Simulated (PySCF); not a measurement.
Write Cartesian coordinates for `N#Cc1cccc2nn[se]c12` as optimised with PBE0-D3(BJ)/def2-SVP.

```
atom  x, y, z in Å
N1     2.8473   -2.3658    0.1393
C2     1.9973   -1.5799    0.0736
C3     0.9368   -0.6241   -0.0051
C4     1.2161    0.7342   -0.1810
C5     0.1877    1.6817   -0.2587
C6    -1.1385    1.2904   -0.1623
C7    -1.4337   -0.0663    0.0135
N8    -2.7165   -0.5663    0.1213
N9    -2.8633   -1.7806    0.2742
Se10  -1.1541   -2.7065    0.3245
C11   -0.4076   -1.0365    0.0941
H12    2.2583    1.0497   -0.2576
H13    0.4390    2.7348   -0.3960
H14   -1.9599    2.0064   -0.2191
```

Orientation and origin are arbitrary. Atoms count from 1 in this order. The C–N distances run from 1.159 Å (N1≡C2, drawn triple) to 1.381 Å (C7–N8, aromatic), a spread of 0.222 Å. The 6-membered ring C3–C4–C5–C6–C7–C11 has internal angles of 118.9° to 121.3° (sum 720°, against 720° for a flat polygon); it is planar, 0.00 Å rms from its mean plane, widest ring torsion 0°. The 7 C–C bonds span 1.386 Å (C5–C6, aromatic) to 1.430 Å (C2–C3, drawn single), a spread of 0.044 Å. The 11 heavy atoms lie in one plane (0.000 Å rms).

Bonds between heavy atoms (Å): N1≡C2 1.159, C2–C3 1.430, C3–C4 1.398, C4–C5 1.401, C5–C6 1.386, C6–C7 1.399, C7–N8 1.381, N8–N9 1.233, N9–Se10 1.945, Se10–C11 1.844, C3–C11 1.410, C7–C11 1.414.

Level of theory: PBE0-D3(BJ)/def2-SVP geometry optimisation, gas phase in PySCF.

Point group: Cs (every atom within 0.08 Å of its image). Not checked by PBE0-D3(BJ)/def2-SVP frequencies.

The PBE0-D3(BJ)/def2-SVP geometry optimisation behind this (14 atoms in its input) took 1.8 min of wall time on one thread of Intel Xeon Platinum 8488C, with a peak memory of 0.96 GiB. The host was shared, so the time is rough.
